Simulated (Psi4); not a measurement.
CH3BF2O (SMILES COB(F)F), singlet, geometry from GFN2-xTB.

The Psi4 input:
```
memory 2 GB

molecule {
0 1
  B    -0.06450135    0.03849287    0.51313325
  F    -0.50268738   -0.43334082    1.66421008
  F     0.54668294    1.21823972    0.56842808
  O    -0.24637014   -0.65386607   -0.59000150
  C     0.17735275   -0.25399770   -1.88263039
  H     0.85613437   -1.01752216   -2.26425324
  H    -0.70433167   -0.19702247   -2.52195543
  H     0.68158869    0.71290487   -1.85740671
}

set basis cc-pvdz
set freeze_core true

energy('dlpno-mp2')
print_variables()
```

Question: What is the computed nuclear repulsion energy (DLPNO-MP2/cc-pVDZ (Psi4 1.11))?

Answer: 173.0253 Eh

Question: Estimate the number of basis functions that DLPNO-MP2/cc-pVDZ returns for this input.

Answer: 85
